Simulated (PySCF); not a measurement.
Geometries of 2 isomers of C2H9SbSi, from PBE0-D3(BJ)/def2-SVP geometry optimisation, gas phase, def2 core potentials past Kr in PySCF 2.14.0. One conformer each, no zero-point energy, no frequencies.

Question: Which is lower in electronic energy at this level?
A.
```xyz
13
angstrom
Sb     0.114    0.177    1.304
C      1.912    0.103    0.072
H      2.519    0.995    0.284
H      1.654    0.082   -0.996
H      2.497   -0.791    0.326
C     -0.869    1.700    0.092
H     -1.933    1.756    0.363
H     -0.775    1.472   -0.979
H     -0.400    2.671    0.302
Si    -1.007   -1.748    0.008
H     -0.846   -1.545   -1.468
H     -2.470   -1.808    0.320
H     -0.395   -3.064    0.373
```
B.
```xyz
13
angstrom
C      2.128   -0.221    0.568
Sb     0.709    1.410    0.785
C     -0.699    0.620   -0.694
Si    -1.717   -0.824   -0.065
H      1.776   -1.085    1.147
H      3.106    0.093    0.960
H      2.232   -0.505   -0.488
H      1.514    2.394   -0.376
H     -1.370    1.448   -0.975
H     -0.128    0.331   -1.590
H     -0.826   -1.949    0.362
H     -2.531   -0.407    1.120
H     -2.646   -1.344   -1.116
```

Answer: A. That is SbMe2(SiH3), `[CH3][Sb]([CH3])[SiH3]`, 8.8 kcal/mol below the other.

| SMILES | atoms numbered as above | E (Eh) | relative (kcal/mol) | relative (kJ/mol) | dipole (D) |
| --- | --- | --- | --- | --- | --- |
| [CH3][Sb]([CH3])[SiH3] | – | -611.00096 | 0.0 | 0.0 | 0.96 |
| [CH3][SbH][CH2][SiH3] | [CH3:1][SbH:2][CH2:3][SiH3:4] | -610.98697 | 8.8 | 36.7 | 0.77 |

Of two timed runs behind this (PBE0-D3(BJ)/def2-SVP geometry optimisation; inputs of 13 atoms), the shorter needed 21 s of wall time and the longer 22 s, on one thread of Intel Xeon 6975P-C (where recorded). Some hosts were shared with other jobs.
